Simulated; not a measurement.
Results of a calculation; reference values are marked as such.
Polarisability of the protactinium ion Pa+, [Rn] 5f2 7s2, at imaginary frequency. Level of theory: scalar-relativistic Kohn-Sham, LB94 model potential, spin-polarised, spherical densities, finite nucleus; open shells are filled with parallel spins first (spin-orbit coupling, left out, can overturn this in heavy ions); Fermi nuclear charge, rms radius 5.6995 fm (a radial shooting solver on a logarithmic mesh with Libxc functionals). Response by self-consistent Sternheimer equations with the Hartree and adiabatic LDA kernel, the relativistic mass of each level held fixed and spin-orbit coupling left out.

| w (hartree) | alpha1(iw) (bohr^3) |
|---|---|
| 0.00266 | 71.33 |
| 0.0143 | 71.00 |
| 0.0360 | 69.21 |
| 0.0697 | 64.04 |
| 0.118 | 54.10 |
| 0.186 | 40.88 |
| 0.280 | 28.25 |
| 0.413 | 18.76 |
| 0.605 | 12.38 |
| 0.892 | 8.048 |
| 1.35 | 4.952 |
| 2.12 | 2.759 |
| 3.59 | 1.329 |
| 6.94 | 0.4925 |
| 17.5 | 0.1112 |

Static values: alpha1 = 71.34 bohr^3 (10.57 angstrom^3; uncoupled 134.9). C6 = 902.2, triple-dipole C9 = 44710 atomic units. One-pole (London) frequency 4 C6 / (3 alpha1^2) = 0.236 hartree, against 0.489 for minus the highest occupied eigenvalue.

The run behind this took 5 s (wall time) on one thread (processor not recorded).
